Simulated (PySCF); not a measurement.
NMR parameters of ZnMe2(tn)

ZnMe2(tn), C5H16N2Zn, point group C1.

Geometry:
```
atom   x (Å)   y (Å)   z (Å)
 Zn1   1.321   0.007   0.548
  C2   0.720  -0.021   2.461
  H3  -0.373   0.097   2.596
  H4   1.188   0.780   3.060
  H5   0.987  -0.966   2.969
  C6   2.862   0.036  -0.738
  H7   2.534  -0.013  -1.795
  H8   3.565  -0.805  -0.597
  H9   3.474   0.953  -0.652
 N10  -0.046   1.526  -0.403
 C11  -1.477   1.281  -0.281
 C12  -1.913  -0.021  -0.938
 C13  -1.452  -1.310  -0.273
 N14  -0.018  -1.533  -0.408
 H15   0.207   2.399   0.056
 H16   0.232   1.624  -1.379
 H17  -1.715   1.240   0.794
 H18  -2.079   2.105  -0.710
 H19  -3.015  -0.031  -0.955
 H20  -1.605  -0.021  -2.001
 H21  -2.045  -2.147  -0.689
 H22  -1.680  -1.264   0.804
 H23   0.253  -1.626  -1.386
 H24   0.253  -2.402   0.050
```

GIAO calculations in PySCF on the PBE0-D3(BJ)/def2-SVP structure: isolated species, non-relativistic, equivalent atoms averaged; basis pcSseg-1 (pcSseg-2 on Zn).

**Question.** Give the isotropic shieldings (ppm) with B3LYP, PBE, PBE0.

**Answer.** 
```json
{"atoms": "Zn1", "environment": "Zn bonded to 2 C, 2 N", "B3LYP": "1401", "PBE": "1323", "PBE0": "1419"}
{"atoms": "N10/N14", "environment": "nitrogen bonded to C, Zn, 2 H", "B3LYP": "204.4", "PBE": "202.5", "PBE0": "212.3"}
{"atoms": "C11/C13", "environment": "carbon bonded to C, N, 2 H", "B3LYP": "134.1", "PBE": "134.2", "PBE0": "140.8"}
{"atoms": "C12", "environment": "carbon bonded to 2 C, 2 H", "B3LYP": "143.8", "PBE": "144.4", "PBE0": "150.7"}
{"atoms": "C2/C6", "environment": "carbon bonded to Zn, 3 H", "B3LYP": "198.2", "PBE": "198.3", "PBE0": "203.5"}
{"atoms": "H17/H18/H21/H22", "environment": "hydrogen on a carbon bonded to C, N", "B3LYP": "28.32", "PBE": "28.01", "PBE0": "28.25"}
{"atoms": "H19/H20", "environment": "hydrogen on a carbon bonded to 2 C", "B3LYP": "29.96", "PBE": "29.72", "PBE0": "29.86"}
{"atoms": "H15/H16/H23/H24", "environment": "hydrogen on a nitrogen bonded to C, Zn", "B3LYP": "30.52", "PBE": "30.36", "PBE0": "30.43"}
{"atoms": "H3/H4/H5/H7/H8/H9", "environment": "hydrogen on a carbon bonded to Zn", "B3LYP": "32.51", "PBE": "32.25", "PBE0": "32.43"}
{"atoms": "HOMO–LUMO gap (eV)", "environment": "–", "B3LYP": "5.70", "PBE": "4.23", "PBE0": "6.28"}
```

**Question.** And the chemical shifts, against references computed in the same way?

**Answer.** 
| atoms | nucleus, reference | B3LYP | PBE | PBE0 |
| --- | --- | --- | --- | --- |
| N10/N14 | $^{15}$N, NH3 | 59.1 | 62.6 | 53.4 |
| C11/C13 | $^{13}$C, TMS | 45.1 | 45.8 | 43.6 |
| C12 | $^{13}$C, TMS | 35.4 | 35.7 | 33.7 |
| C2/C6 | $^{13}$C, TMS | -18.9 | -18.3 | -19.1 |
| H17/H18/H21/H22 | $^{1}$H, TMS | 3.06 | 3.19 | 3.02 |
| H19/H20 | $^{1}$H, TMS | 1.43 | 1.48 | 1.40 |
| H15/H16/H23/H24 | $^{1}$H, TMS | 0.86 | 0.84 | 0.83 |
| H3/H4/H5/H7/H8/H9 | $^{1}$H, TMS | -1.13 | -1.05 | -1.16 |

**Question.** Which part of the shielding of Zn1 depends on the functional?

**Answer.** Diamagnetic: B3LYP 2526, PBE 2526, PBE0 2526 ppm; paramagnetic: B3LYP -1125, PBE -1204, PBE0 -1107 ppm. The diamagnetic part, set mainly by inner electrons, hardly moves; the paramagnetic part goes with low-lying magnetically allowed excitations and carries the spread.

**Question.** What couplings does PBE/pcJ-1 (pcSseg-1 on Zn) (spin–dipole term only in couplings to heteroatoms) give?

**Answer.** $^{1}J$(C11,H17) = 127.1, $^{1}J$(C12,H19) = 117.1, $^{1}J$(C2,H3) = 110.4, $^{1}J$(N10,H15) = -62.3, $^{1}J$(C11,C12) = 32.7, $^{1}J$(N10,C11) = -2.3, $^{2}J$(H19,H20) = -15.3, $^{2}J$(C2,C6) = 13.3, $^{2}J$(H3,H4) = -12.3, $^{2}J$(H17,H18) = -11.6, $^{2}J$(H15,H16) = -9.1, $^{2}J$(C2,N10) = -3.5, $^{2}J$(C11,H19) = -2.5, $^{2}J$(C12,H17) = -2.2 Hz (averaged over equivalent pairs; isotopes $^{13}$C, $^{1}$H, $^{15}$N).

Experimental scales use liquid or dissolved standards, which lie at an offset from isolated NH3 (liquid NH3: subtract about 20 ppm).

Wall time of the runs with 24 atoms in the input: B3LYP/pcSseg-1 Zn:pcSseg-2 NMR shielding, 42 s; PBE/pcSseg-1 Zn:pcSseg-2 NMR shielding, 52 s; PBE0/pcSseg-1 Zn:pcSseg-2 NMR shielding, 57 s; PBE/pcJ-1 Zn:pcSseg-1 indirect spin-spin coupling, 70 s. They ran on 2 threads of Intel Xeon 6975P-C. The times give a sense of scale, and aren't a controlled comparison. The hosts were shared with other jobs, which can slow a run.
